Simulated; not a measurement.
Reaction (ligand exchange at the Si–C bond): `NC(=O)[SiH3]` + `[NH2][Sc]([OH])[O][SiH3]` → `[NH2][Sc]([O][SiH3])[O][SiH3]` + `NC=O`

Gas-phase electronic energies from the program, PBE0-D4/def2-TZVP geometries. CBS: MP2 limit from def2 TZ/QZ plus the TZ coupled-cluster correction, frozen cores. This one scheme is used for every species. DFT in def2-TZVPP. B3LYP here is the variant with VWN-RPA as its local correlation; programs differ in this. HSE06 is defined as in plane-wave codes. For Sc outer-core shells are correlated without core-valence functions, which leaves a few kJ/mol of doubt a bond. Scalar relativity is left out up to krypton. Each species was taken in one conformer, which may not be the lowest.

`NC(=O)[SiH3]`:

Cartesian coordinates in Å:
```
N -0.647 -0.096 -1.416
C 0.444 -0.136 -0.616
O 1.566 -0.335 -1.041
Si 0.216 0.134 1.274
H -0.533 -0.238 -2.408
H -1.566 0.069 -1.047
H 0.710 -1.080 1.964
H 1.022 1.316 1.659
H -1.213 0.365 1.631
```

`[NH2][Sc]([OH])[O][SiH3]`:

Cartesian coordinates in Å:
```
N 0.859 0.934 2.186
Sc -0.416 -0.011 1.003
O -1.972 -0.675 1.798
O 0.048 -0.160 -0.840
Si 0.371 -0.323 -2.423
H 1.740 1.347 1.908
H 0.750 1.092 3.180
H -2.808 -1.078 2.009
H 0.007 0.917 -3.165
H -0.399 -1.456 -3.012
H 1.820 -0.587 -2.644
```

`[NH2][Sc]([O][SiH3])[O][SiH3]`:

Cartesian coordinates in Å:
```
N 1.439 -2.023 -1.086
Sc 0.390 -0.549 -0.294
O 0.410 -0.358 1.595
Si 0.350 -0.112 3.202
O -0.574 0.587 -1.470
Si -1.426 1.624 -2.390
H 1.517 -2.240 -2.072
H 1.998 -2.701 -0.582
H -0.343 1.169 3.518
H -0.386 -1.220 3.872
H 1.725 -0.050 3.772
H -2.004 0.924 -3.571
H -2.545 2.225 -1.612
H -0.551 2.725 -2.880
```

`NC=O`:

```xyz
6

N     0.122    0.179   -0.657
C    -0.114   -0.175    0.625
O     0.138   -1.254    1.101
H     0.539   -0.488   -1.284
H    -0.111    1.095   -0.995
H    -0.574    0.644    1.210
```

| level | ΔE (kcal/mol) | difference from CCSD(T)/CBS |
| --- | --- | --- |
| LDA (SPW92) | -25.9 | 5.3 |
| PBE-D4 | -26.6 | 4.6 |
| BLYP-D4 | -28.7 | 2.5 |
| r2SCAN-D4 | -30.2 | 1.0 |
| B97M-V | -32.0 | -0.8 |
| B3LYP-D4 | -30.6 | 0.6 |
| r2SCAN0-D4 | -31.4 | -0.2 |
| HSE06-D4 | -29.1 | 2.1 |
| BHLYP-D4 | -33.6 | -2.4 |
| ωB97X-V | -30.4 | 0.8 |
| ωB97M-V | -30.1 | 1.1 |
| B2PLYP | -31.6 | -0.4 |
| PBE-QIDH | -31.4 | -0.2 |
| PBE | -26.8 | 4.4 |
| revPBE | -27.1 | 4.1 |
| BLYP | -29.3 | 1.9 |
| r2SCAN | -30.1 | 1.1 |
| PBE0 | -29.2 | 2.0 |
| B3LYP | -31.0 | 0.2 |
| r2SCANh | -30.6 | 0.6 |
| r2SCAN0 | -31.4 | -0.2 |
| HSE06 | -29.1 | 2.1 |
| BHLYP | -33.7 | -2.5 |
| CAM-B3LYP | -31.5 | -0.3 |
| LC-ωPBE | -29.8 | 1.4 |
| RPA@PBE/def2-TZVPP | -31.2 | 0.0 |
| HF/def2-SVP | -37.0 | -5.8 |
| MP2/def2-SVP | -33.4 | -2.2 |
| CCSD/def2-SVP | -33.2 | -2.0 |
| CCSD(T)/def2-SVP | -32.4 | -1.2 |
| HF/def2-TZVPP | -37.5 | -6.3 |
| MP2/def2-TZVPP | -32.1 | -0.9 |
| SCS-MP2/def2-TZVPP | -33.0 | -1.8 |
| CCSD/def2-TZVPP | -32.5 | -1.3 |
| CCSD(T)/def2-TZVPP | -31.5 | -0.3 |
| HF/def2-QZVPP | -38.0 | -6.8 |
| MP2/def2-QZVPP | -32.1 | -0.9 |
| SCS-MP2/def2-QZVPP | -33.0 | -1.8 |
| HF/CBS(def2) | -38.1 | -6.9 |
| MP2/CBS(def2) | -31.8 | -0.6 |
| CCSD(T)/CBS | -31.2 | 0 |

Largest T1 diagnostic among the species: 0.016.

From PBE to PBE0 (25 % exact exchange), in def2-TZVPP and without D4, ΔE moves by −2.4 kcal/mol. Leaving LDA and LC-ωPBE aside and taking each functional with its dispersion term where it has one, the values, not all of them listed here, spread over 7.1 kcal/mol, from BHLYP-D4 to revPBE-D4. LDA lies +0.9 kcal/mol from PBE without D4.

CCSD(T)/CBS has its own doubt, a few kJ/mol and more with outer-core shells, so smaller differences from it don't rank the levels.

Wall-clock times of runs on species here (6 to 14 atoms): revPBE-D4/def2-TZVPP single point (4 runs), 0.3 to 6.5 s each on 2 to 4 threads, plus one NVIDIA H100 GPU for 2 of the runs; PBE0-D4/def2-TZVPP single point (4 runs), 0.3 to 6.5 s each on 2 to 4 threads, plus one NVIDIA H100 GPU for 2 of the runs; B3LYP-D4/def2-TZVPP single point (4 runs), 0.4 to 7 s each on 2 to 4 threads, plus one NVIDIA H100 GPU for 2 of the runs; B97M-V/def2-TZVPP single point (4 runs), 0.85 to 10 s each on 2 to 4 threads, plus one NVIDIA H100 GPU for 2 of the runs; wB97M-V/def2-TZVPP single point (4 runs), 0.9 to 13 s each on 2 to 4 threads, plus one NVIDIA H100 GPU for 2 of the runs; PBE0-D4/def2-TZVP vibrational analysis (4 runs), 7 s to 2.5 min each on 2 to 4 threads, plus one NVIDIA H100 GPU for 2 of the runs. They ran on various AMD EPYC and Arm Neoverse processors. The hosts and some GPUs were shared, and the program was a development build.
